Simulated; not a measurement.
`C=N[CH](F)[GeH3]` and `F[CH](F)[GeH3]` differ in one atom or group.

PBE0-D4/def2-TZVP geometries, multiplicity 1. Each molecule was computed in one conformer, which needn't be the lowest.

Scalar relativity is left out up to krypton.

| property | `C=N[CH](F)[GeH3]` |
| --- | --- |
| HOMO energy (ωB97M-V/def2-TZVPP) / eV | -10.12 |
| LUMO energy (PBE0/def2-TZVPP) / eV | -1.04 |
| HOMO–LUMO gap (PBE0/def2-TZVPP) / eV | 6.84 |
| size of the dipole moment (B3LYP/def2-TZVPP) / D | 2.82 |
| LUMO energy (B3LYP/def2-TZVPP) / eV | -1.30 |
| LUMO energy (PBE/def2-TZVPP) / eV | -2.11 |

Task: What does the change do to each property? (Estimate.)

Result: Computed: 
| property | `F[CH](F)[GeH3]` | shift |
| --- | --- | --- |
| HOMO energy (ωB97M-V/def2-TZVPP) / eV | -10.79 | -0.67 |
| LUMO energy (PBE0/def2-TZVPP) / eV | 0.64 | 1.68 |
| HOMO–LUMO gap (PBE0/def2-TZVPP) / eV | 9.16 | 2.32 |
| size of the dipole moment (B3LYP/def2-TZVPP) / D | 1.84 | -0.98 |
| LUMO energy (B3LYP/def2-TZVPP) / eV | 0.35 | 1.65 |
| LUMO energy (PBE/def2-TZVPP) / eV | -0.17 | 1.94 |

With PBE0 the HOMO falls by 0.64 eV and the LUMO rises by 1.68 eV, so the gap widens by about 2.32 eV. PBE moves the HOMO by -0.58 eV and ωB97M-V by -0.67 eV. Dipoles are sizes alone; their direction can turn.

B3LYP here is the variant with VWN-RPA as its local correlation; programs differ in this.

Positive LUMOs are unbound, so they and the gaps depend on the basis.

Wall times of runs on species here (8 to 11 atoms): PBE0-D4/def2-TZVPP single point (2 runs), 1.7 to 3.8 s each on 2 to 4 threads; wB97M-V/def2-TZVPP single point (2 runs), 6 to 13 s each on 2 to 4 threads; PBE0-D4/def2-TZVP relaxation (2 runs), 28 to 31 s each on 2 to 4 threads; PBE0-D4/def2-TZVP vibrational analysis, 2.2 min on 2 threads. They ran on Arm Neoverse V1 or Intel Xeon 6975P-C. The hosts were shared, and the program was a development build.
